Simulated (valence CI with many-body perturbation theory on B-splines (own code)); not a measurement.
The numbers below are computed, except where a source is named.
# Level structure of Ra⁶⁺

Method: valence CI with perturbative core correlation (CI+MBPT): four valence electrons over a frozen Dirac-Fock core [Xe] 4f14 5d10, a basis of 11 s, 11 p, 9 d, 7 f, 5 g, 2 h, 1 i functions for each j, with the one-electron correlation potential Σ1 (screened to all orders), the two-electron term Σ2, the three-electron term Σ3, Breit, model QED; selected single and double excitations, second order for the rest, scaled by the run's own slope (own B-spline code, finite nucleus).

Against measured spectra of neutral and singly charged lanthanides and actinides this method errs by a few hundred cm⁻¹ within a configuration and by up to about 5,000 between configurations. No measured spectrum was set against this ion. As an estimate, levels hold to about 250 cm⁻¹ or 0.2 % of their energy and the worst to 1 %, as in measured heavy ions of charge 2 to 7; those with d or f electrons hold less well. Core correlation moves these levels by up to 16000 cm⁻¹, and in measured spectra 5 to 20 % of such shifts remained as error; rates that hang on mixing are uncertain with them. The list stops below the first excitations out of the core.

Levels 1 to 45 of 59, with energies above the lowest level, (6s^2 6p1/2^2) J=0. "Leading %" is the weight of the configuration and term that name the level; weights of strongly mixed levels are sums over their largest components and can fall short. In the jj column 3d3/2^4 stands for four electrons in 3d with j = 3/2.

| No. | Configuration | Term | J | E (cm⁻¹) | Leading % | g | Second component | Leading jj |
| --- | --- | --- | --- | --- | --- | --- | --- | --- |
| 1 | 6s2 6p2 | 3P | 0 | 0 | 74 |  | 24 % 6s2 6p2 1S | 6s^2 6p1/2^2 (98 %) |
| 2 | 6s2 6p2 | 3P | 1 | 52460 | 98 | 1.501 |  | 6s^2 6p1/2 6p3/2 (98 %) |
| 3 | 6s2 6p2 | 1D | 2 | 58704 | 58 | 1.204 | 40 % 6s2 6p2 3P | 6s^2 6p1/2 6p3/2 (97 %) |
| 4 | 6s2 6p2 | 3P | 2 | 116610 | 58 | 1.296 | 39 % 6s2 6p2 1D | 6s^2 6p3/2^2 (97 %) |
| 5 | 6s2 6p2 | 1S | 0 | 132700 | 73 |  | 24 % 6s2 6p2 3P | 6s^2 6p3/2^2 (96 %) |
| 6 | 6s 6p3 | 5S° | 2 | 175140 | 48 | 1.684 | 34 % 6s 6p3 3P° | 6s 6p1/2^2 6p3/2 (87 %) |
| 7 | 5f 6s2 6p | 3G | 3 | 194740 | 69 | 0.832 | 22 % 5f 6s2 6p 1F | 5f5/2 6s^2 6p1/2 (98 %) |
| 8 | 6s 6p3 | 3D° | 1 | 195320 | 47 | 0.937 | 20 % 6s 6p3 3P° | 6s 6p1/2^2 6p3/2 (82 %) |
| 9 | 5f 6s2 6p | 3D | 3 | 201870 | 44 | 1.173 | 34 % 5f 6s2 6p 3F | 5f7/2 6s^2 6p1/2 (97 %) |
| 10 | 5f 6s2 6p | 3F | 2 | 203820 | 57 | 0.840 | 20 % 5f 6s2 6p 1D | 5f5/2 6s^2 6p1/2 (95 %) |
| 11 | 5f 6s2 6p | 3G | 4 | 204030 | 48 | 1.099 | 30 % 5f 6s2 6p 3F | 5f7/2 6s^2 6p1/2 (96 %) |
| 12 | 6s 6p3 | 3D° | 2 | 221870 | 41 | 1.467 | 34 % 6s 6p3 5S° | 6s 6p1/2 6p3/2^2 (77 %) |
| 13 | 6s2 6p 6d | 3F° | 2 | 225580 | 63 | 0.809 | 24 % 6s2 6p 6d 1D° | 6s^2 6p1/2 6d3/2 (91 %) |
| 14 | 6s 6p3 | 3D° | 3 | 232660 | 64 | 1.286 | 16 % 6s2 6p 6d 3D° | 6s 6p1/2 6p3/2^2 (64 %) |
| 15 | 6s2 6p 6d | 3D° | 1 | 243290 | 49 | 0.957 | 17 % 6s2 6p 6d 1P° | 6s^2 6p1/2 6d3/2 (74 %) |
| 16 | 6s2 6p 6d | 3P° | 2 | 248350 | 29 | 1.178 | 22 % 6s 6p3 3D° | 6s^2 6p1/2 6d5/2 (64 %) |
| 17 | 6s2 6p 6d | 3F° | 3 | 248610 | 50 | 1.159 | 28 % 6s 6p3 3D° | 6s^2 6p1/2 6d5/2 (63 %) |
| 18 | 6s 6p3 | 3P° | 0 | 248870 | 91 |  | 6 % 6s2 6p 6d 3P° | 6s 6p1/2 6p3/2^2 (91 %) |
| 19 | 5f 6s2 6p | 1F | 3 | 253600 | 41 | 0.957 | 30 % 5f 6s2 6p 3F | 5f5/2 6s^2 6p3/2 (88 %) |
| 20 | 6s 6p3 | 3P° | 1 | 256360 | 39 | 1.208 | 26 % 6s 6p3 3D° | 6s 6p1/2 6p3/2^2 (74 %) |
| 21 | 5f 6s2 6p | 3F | 4 | 256850 | 57 | 1.166 | 40 % 5f 6s2 6p 3G | 5f7/2 6s^2 6p3/2 (55 %) |
| 22 | 5f 6s2 6p | 3G | 5 | 259020 | 98 | 1.200 |  | 5f7/2 6s^2 6p3/2 (98 %) |
| 23 | 5f 6s2 6p | 3D | 2 | 260750 | 56 | 0.975 | 35 % 5f 6s2 6p 3F | 5f5/2 6s^2 6p3/2 (94 %) |
| 24 | 5f 6s2 6p | 3D | 3 | 260970 | 52 | 1.203 | 28 % 5f 6s2 6p 3F | 5f7/2 6s^2 6p3/2 (87 %) |
| 25 | 6s 6p3 | 1D° | 2 | 261040 | 49 | 1.170 | 12 % 6s2 6p 6d 3D° | 6s 6p1/2 6p3/2^2 (60 %) |
| 26 | 5f 6s2 6p | 3D | 1 | 264050 | 98 | 0.498 |  | 5f5/2 6s^2 6p3/2 (98 %) |
| 27 | 6s 6p3 | 3S° | 1 | 264810 | 37 | 1.405 | 23 % 6s 6p3 1P° | 6s 6p1/2 6p3/2^2 (82 %) |
| 28 | 5f 6s2 6p | 1G | 4 | 269340 | 76 | 1.034 | 11 % 5f 6s2 6p 3F | 5f5/2 6s^2 6p3/2 (54 %) |
| 29 | 5f 6s2 6p | 1D | 2 | 273900 | 70 | 1.017 | 21 % 5f 6s2 6p 3D | 5f7/2 6s^2 6p3/2 (93 %) |
| 30 | 6s2 6p 7s | 3P° | 0 | 279320 | 97 |  |  | 6s^2 6p1/2 7s (97 %) |
| 31 | 6s2 6p 7s | 3P° | 1 | 280790 | 63 | 1.345 | 29 % 6s2 6p 7s 1P° | 6s^2 6p1/2 7s (92 %) |
| 32 | 6s2 6p 6d | 3P° | 2 | 292310 | 28 | 1.310 | 27 % 6s2 6p 6d 1D° | 6s^2 6p3/2 6d5/2 (60 %) |
| 33 | 6s2 6p 6d | 3F° | 4 | 296090 | 97 | 1.250 |  | 6s^2 6p3/2 6d5/2 (97 %) |
| 34 | 6s2 6p 6d | 3D° | 2 | 298170 | 46 | 1.070 | 20 % 6s2 6p 6d 1D° | 6s^2 6p3/2 6d3/2 (81 %) |
| 35 | 6s2 6p 6d | 3D° | 3 | 299430 | 40 | 1.177 | 33 % 6s2 6p 6d 3F° | 6s^2 6p3/2 6d3/2 (74 %) |
| 36 | 6s2 6p 6d | 3P° | 1 | 299850 | 46 | 1.142 | 30 % 6s2 6p 6d 3D° | 6s^2 6p3/2 6d3/2 (82 %) |
| 37 | 6s2 6p 6d | 3P° | 0 | 302140 | 90 |  | 6 % 6s 6p3 3P° | 6s^2 6p3/2 6d3/2 (90 %) |
| 38 | 6s2 6p 6d | 1P° | 1 | 316310 | 45 | 1.231 | 25 % 6s2 6p 6d 3P° | 6s^2 6p3/2 6d5/2 (71 %) |
| 39 | 6s2 6p 6d | 1F° | 3 | 316410 | 51 | 1.122 | 27 % 6s2 6p 6d 3D° | 6s^2 6p3/2 6d5/2 (63 %) |
| 40 | 5f 6s 6p2 | 5G° | 2 | 316880 | 56 | 0.552 | 24 % 5f 6s 6p2 3F° | 5f5/2 6s 6p1/2^2 (85 %) |
| 41 | 5f 6s 6p2 | 5G° | 3 | 319410 | 31 | 1.099 | 16 % 5f 6s 6p2 5F° | 5f5/2 6s 6p1/2^2 (52 %) |
| 42 | 6s 6p3 | 3P° | 2 | 321430 | 28 | 1.313 | 19 % 6s2 6p 6d 3P° | 6s 6p3/2^3 (51 %) |
| 43 | 5f 6s 6p2 | 5D° | 4 | 323090 | 28 | 1.306 | 22 % 5f 6s 6p2 5F° | 5f7/2 6s 6p1/2^2 (87 %) |
| 44 | 6s2 6p 7p | 3D | 1 | 326050 | 70 | 0.670 | 24 % 6s2 6p 7p 1P | 6s^2 6p1/2 7p1/2 (97 %) |
| 45 | 6s2 6p 7p | 3P | 0 | 333110 | 71 |  | 26 % 6s2 6p 7p 1S | 6s^2 6p1/2 7p1/2 (96 %) |

The ionisation energy to 6s2 6p 2P°_1/2 of the next ion comes out as 84.014 eV (NIST: 82 ± 2 eV (theoretical)). All 59 levels together are meant to be complete up to 368340 cm⁻¹.

Timing: the run behind this took 7 min (wall time) on one thread of Intel Xeon at 2.3 GHz. The host was shared with other jobs, which can slow a run.
